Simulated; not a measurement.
The numbers below are computed, except where a source is named.
Species: Np LXXVI. Configuration: [Ar].

Code: a radial shooting solver on a logarithmic mesh with Libxc functionals. Model: non-relativistic Kohn-Sham, TPSS, spin-polarised, spherical densities, point nucleus; meta-GGA in the generalised Kohn-Sham scheme; relativity is left out, which matters for an element this heavy.

Energy parts (eV):
| part | energy |
|---|---|
| total | -531354.67 |
| kinetic | 531330.43 |
| electron-nucleus | -1105102.30 |
| Hartree | 48045.16 |
| exchange-correlation | -5627.96 |

Orbitals (lengths in bohr, moments of r in powers of bohr; r(90%) holds 90 % of the orbital's charge):
orbital  occ.  eigenvalue (eV)      <r^2>  r(90%)
1s          2        -109178.5  0.0003529  0.0289
2s          2        -24037.38   0.005300   0.103
2p          6        -23525.76   0.003887  0.0913
3s          2        -9846.511    0.02841   0.228
3p          6        -9640.014    0.02552   0.219
3d          0        -9318.869    0.01866   0.193
4s          0        -5307.963    0.09481   0.407

The highest occupied level is 3p at -9640.0 eV. Summed over all electrons, <r^2> = 0.2446 bohr^2, which gives a Langevin (diamagnetic) susceptibility term of -0.194 x 10^-6 cm^3/mol. Virial ratio -V/T = 2.00005. The electron density at the nucleus is 5.798e+05 e/bohr^3. The density falls to 0.001 e/bohr^3 at r = 0.48 bohr. For comparison, the ionisation energy in NIST's Atomic Spectra Database is 9970 eV (theoretical). In exact Kohn-Sham theory the highest level is minus the ionisation energy; the functional's error, spin-orbit coupling or QED terms that a run lacks, the filling of open shells and the uncertainty of a tabulated value can all part the two.

The run behind this needed 0.1 s of wall time on one thread (processor not recorded).
